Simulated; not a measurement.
Reaction (formal exchange of groups at a B–N bond): `BN([SiH3])CC` + `[SiH3]O[SiH2][SiH3]` → `B[SiH]([SiH3])O[SiH3]` + `CCN[SiH3]`

Gas-phase electronic energies from the program, PBE0-D4/def2-TZVP geometries. CCSD(T)/CBS is the MP2 limit (def2-TZVPP, def2-QZVPP) plus CCSD(T) − MP2 in def2-TZVPP, frozen cores. DFT in def2-TZVPP. B3LYP here is the variant with VWN-RPA as its local correlation; programs differ in this. Each species was taken in one conformer, which may not be the lowest.

Task: Is it downhill or uphill in electronic energy at CCSD(T)/CBS, and by how much? (An estimate is asked.)

Result: the program gave: Uphill: ΔE = +39.7 kcal/mol.

Task: What do these levels give: PBE-D4, PBE0-D4, ωB97X-V, PBE, r2SCAN, PBE0, B3LYP, HF/def2-TZVPP, MP2/def2-TZVPP, CCSD(T)/def2-TZVPP, MP2/def2-QZVPP, MP2/CBS(def2)? (An estimate is asked.)

Result: the program gave: PBE-D4 37.2, PBE0-D4 37.6, ωB97X-V 38.7, PBE 36.5, r2SCAN 38.2, PBE0 37.0, B3LYP 38.1, HF/def2-TZVPP 38.0, MP2/def2-TZVPP 41.9, CCSD(T)/def2-TZVPP 40.1, MP2/def2-QZVPP 41.6, MP2/CBS(def2) 41.4 kcal/mol.

Largest T1 diagnostic among the species: 0.013.

In def2-TZVPP, CCSD(T) changes the Hartree–Fock value by +2.1 kcal/mol (the triples alone add +0.6 kcal/mol) and MP2 changes it by +3.9 kcal/mol. The D4 term adds +1.1 kcal/mol with B3LYP and +0.6 kcal/mol with PBE0; it sums over pairs of atoms, weighted by their polarisabilities, and B3LYP, whose exchange is more repulsive, gets the larger term.

Wall-clock times of runs on species here (12 to 15 atoms): PBE-D4/def2-TZVPP single point (4 runs), 2 to 9.5 s each; wB97X-V/def2-TZVPP single point (4 runs), 6.5 to 18 s each; PBE0-D4/def2-TZVP relaxation (4 runs), 71 s to 3.1 min each; CCSD(T)/def2-TZVPP single point (4 runs), 74 s to 24 min each. They ran on 4 threads of various AMD EPYC, Arm Neoverse and Intel Xeon processors (where recorded). Some hosts were shared with other jobs. The program was a development build.
